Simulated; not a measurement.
Fr13+, configuration [Xe] 4f14 5d6 (the NIST ground configuration). Calculated with a radial shooting solver on a logarithmic mesh with Libxc functionals: Dirac Kohn-Sham, PBE, spin-unpolarised, spherical densities, finite nucleus; open shells fill j = l - 1/2 first; Fermi nuclear charge, rms radius 5.6951 fm.

Normalised radial functions P(r) = r R(r) (large component), r in bohr:

r	4f5/2	5s1/2	5p1/2
0.001142	0.0000	0.1334	0.0208
0.001717	0.0000	0.1719	0.0313
0.002582	0.0000	0.2138	0.0479
0.003883	0.0000	0.2514	0.0746
0.005793	0.0000	0.2681	0.1162
0.008711	0.0002	0.2374	0.1806
0.0131	0.0008	0.1244	0.2681
0.0197	0.0033	-0.0858	0.3591
0.02963	0.0128	-0.3269	0.3865
0.04455	0.0465	-0.3916	0.2302
0.067	0.1508	-0.0458	-0.1706
0.1007	0.4140	0.4999	-0.5354
0.1515	0.9057	0.3659	-0.2408
0.2278	1.4701	-0.5933	0.6159
0.3426	1.6415	-0.5785	0.5443
0.5111	1.1800	0.8522	-0.7648
0.7686	0.4886	1.3759	-1.3592
1.156	0.0961	0.5592	-0.6416
1.738	0.0063	0.0624	-0.0905
2.614	0.0001	0.0012	-0.0025

4f5/2: eigenvalue -469.71 eV, 0 radial nodes, <r> = 0.392 bohr, 90 % of the charge inside 0.612 bohr. 5s1/2: eigenvalue -434.53 eV, 4 radial nodes at r = 0.0170, 0.0693, 0.179, 0.409 bohr, <r> = 0.735 bohr, 90 % of the charge inside 1.04 bohr. 5p1/2: eigenvalue -382.24 eV, 3 radial nodes at r = 0.0576, 0.171, 0.412 bohr, <r> = 0.767 bohr, 90 % of the charge inside 1.09 bohr.

Timing: the run behind this took 0.16 s of wall time on one thread (processor not recorded).
